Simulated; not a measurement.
`BN(CC)[SiH2]Cl`. Charge 0, multiplicity 1.

```xyz
15

B     0.3000   -1.4964    1.0470
N     0.2223   -0.5975   -0.0239
C    -1.0227    0.1316   -0.3062
C    -1.1960    1.3478    0.5816
Si    1.5756   -0.3337   -1.0725
Cl    2.2699    1.6010   -0.9277
H     1.3360   -2.0497    1.2754
H    -0.6780   -1.7026    1.7090
H    -1.0305    0.4335   -1.3595
H    -1.8604   -0.5564   -0.1695
H    -1.2236    1.0500    1.6322
H    -2.1321    1.8598    0.3465
H    -0.3742    2.0533    0.4477
H     2.6699   -1.2484   -0.6995
H     1.1438   -0.4923   -2.4806
```

(1) List the harmonic frequencies (cm⁻¹, unscaled) at PBE0-D4/def2-TZVP. (Best estimate.)

(2) Is this a minimum?

(3) Give the ideal-gas thermochemistry at 298.15 K and 1 bar (rigid rotor, harmonic oscillator; point group C1, symmetry number 1).

(4) And at 400, 500, 600, 800 and 1000 K?

(5) Rotational constants (cm⁻¹)?

## Answers

(1) The calculation gave: 39, 81, 132, 224, 240, 285, 369, 426, 521, 544, 617, 690, 745, 802, 877, 885, 941, 1001, 1009, 1084, 1115, 1203, 1216, 1317, 1372, 1404, 1422, 1482, 1488, 1509, 2244, 2288, 2567, 2653, 3043, 3054, 3093, 3131, 3143.

(2) Yes, all 39 modes are real.

(3) Zero-point energy 300.6 kJ/mol; H(298) − E = 325.2 kJ/mol; entropy 381.9 J/(mol·K), of which translation 168.7, rotation 118.7, vibration 94.5; G(298) − E = 211.4 kJ/mol. Modes under 100 cm⁻¹ are hindered rotations or soft bends, so the harmonic entropy is rough.

(4) 
| T (K) | H − E (kJ/mol) | S (J/mol/K) | G − E (kJ/mol) |
| --- | --- | --- | --- |
| 400 | 340.3 | 425.2 | 170.2 |
| 500 | 358.1 | 464.7 | 125.7 |
| 600 | 378.3 | 501.5 | 77.4 |
| 800 | 424.5 | 567.7 | -29.7 |
| 1000 | 476.5 | 625.7 | -149.1 |

(5) 0.1028, 0.05339, 0.04074.

Wall times of runs on this molecule (15 atoms): PBE0-D4/def2-TZVP relaxation, 89 s; PBE0-D4/def2-TZVP vibrational analysis, 6.4 min. They ran on 4 threads of Arm Neoverse V2. The hosts were shared with other jobs. The program was a development build.
